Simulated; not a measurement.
Spin states of CuH, started from a rough parent molecule geometry. Each multiplicity (1, 3) was relaxed separately from this start (or a copy with other small noise):

```xyz
2

Cu     0.3768     0.1209    -0.5988
H     -0.3768    -0.1209     0.5988
```

Charge 0. Energies are electronic, without zero-point terms. Runs at multiplicity 5 are not shown (unconverged, doubtful or too high), so this orders the listed states alone. The multiplicity alone is fixed; the spatial state is the one that the search reached.

**Question.** What spin state does CAM-B3LYP/def2-TZVP (unrestricted) prefer here?

**Answer.** Singlet < triplet. The singlet lies lowest; the triplet follows 56.0 kcal/mol above it.

| state | ΔE (kcal/mol) | <S²> | point group | bonding | Hessian |
|---|---|---|---|---|---|
| singlet | 0.0 | 0.00 | C∞v | same bonds | minimum |
| triplet | 56.0 | 2.00 | C∞v | same bonds | minimum |

- singlet: Bonds (Å): Cu1–H2 1.479.
- triplet: Distances (Å): Cu1–H2 1.574.
